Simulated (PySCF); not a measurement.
Bonding in TiCp*(NH2)3

TiCp*(NH2)3, C10H21N3Ti (singlet state).
Structure used (PBE0-D3(BJ)/def2-SVP), in Å, numbered top down from 1:
```
atom  x, y, z in Å
Ti1    0.001    0.081   -1.238
C2    -0.989    2.457    1.019
C3    -0.439    1.078    0.870
C4    -1.218   -0.117    0.787
C5    -2.711   -0.162    0.746
C6    -0.325   -1.218    0.738
C7    -0.683   -2.666    0.711
C8     1.005   -0.706    0.762
C9     2.247   -1.534    0.742
C10    0.932    0.712    0.870
C11    2.089    1.649    0.972
H12   -1.135    2.714    2.082
H13   -1.965    2.555    0.522
H14   -0.316    3.216    0.593
H15   -3.079   -1.159    0.468
H16   -3.104    0.553    0.007
H17   -3.151    0.090    1.726
H18   -0.056   -3.222   -0.001
H19   -0.552   -3.123    1.707
H20   -1.732   -2.823    0.421
H21    2.165   -2.374    0.036
H22    2.462   -1.962    1.737
H23    3.126   -0.940    0.454
H24    2.961    1.275    0.419
H25    2.393    1.794    2.023
H26    1.844    2.638    0.560
N27    1.721    0.278   -2.009
H28    2.622   -0.050   -1.671
H29    1.861    0.931   -2.774
N30   -0.989    1.521   -1.977
H31   -1.153    2.458   -1.621
H32   -1.598    1.343   -2.771
N33   -0.714   -1.419   -2.149
H34   -0.214   -1.809   -2.943
H35   -1.452   -2.056   -1.865
```

Bond orders from the PBE0/pcSseg-1 (pcSseg-2 on Ti) density (PySCF). Isolated species at its PBE0-D3(BJ)/def2-SVP geometry, gas phase.

Q: Set the Mayer orders of the bonds between heavy atoms beside their lengths.

A: 
| bond | length (Å) | Mayer order |
| --- | --- | --- |
| Ti1–C3 | 2.372 | 0.237 |
| Ti1–C4 | 2.371 | 0.229 |
| Ti1–C6 | 2.387 | 0.218 |
| Ti1–C8 | 2.372 | 0.247 |
| Ti1–C10 | 2.388 | 0.213 |
| Ti1–N27 | 1.896 | 1.077 |
| Ti1–N30 | 1.898 | 1.077 |
| Ti1–N33 | 1.896 | 1.076 |
| C2–C3 | 1.492 | 1.147 |
| C3–C4 | 1.428 | 1.244 |
| C3–C10 | 1.419 | 1.278 |
| C4–C5 | 1.494 | 1.142 |
| C4–C6 | 1.418 | 1.287 |
| C6–C7 | 1.492 | 1.145 |
| C6–C8 | 1.425 | 1.259 |
| C8–C9 | 1.494 | 1.144 |
| C8–C10 | 1.424 | 1.257 |
| C10–C11 | 1.493 | 1.147 |

By pair of heavy elements: C–Ti: lowest Ti1–C10 (0.213, 2.388 Å), highest Ti1–C8 (0.247, 2.372 Å). N–Ti: all 3 within 0.02 of one another (1.076 to 1.077). C–C: lowest C4–C5, C8–C9 and C6–C7 (1.142, 1.494 Å), highest C4–C6 (1.287, 1.418 Å). Bonds named together lie within 0.004.

Q: And the bonds to hydrogen?

A: C–H: 0.93 to 0.94 (15 bonds); H–N: 0.94 to 0.95 (6 bonds).

Q: Sum the orders of all bonds at each heavy atom with more than one neighbour.

A: Ti1 4.374, C2 3.949, C3 3.906, C4 3.902, C5 3.943, C6 3.909, C7 3.949, C8 3.907, C9 3.949, C10 3.895, C11 3.950, N27 2.964, N30 2.957, N33 2.963. Orders between atoms that aren't bonded are not in these sums.

For a closed shell the Mayer order of atoms A and B is Σ (PS)μν (PS)νμ over the basis functions μ on A and ν on B, with P the density and S the overlap matrix.

A run of the PBE0/pcSseg-1 Ti:pcSseg-2 NMR shielding calculation behind this (35 atoms in its input) took 2.4 min of wall time on 2 threads of AMD EPYC 9R45, with a peak memory of 3.8 GiB. The host was shared with other jobs.
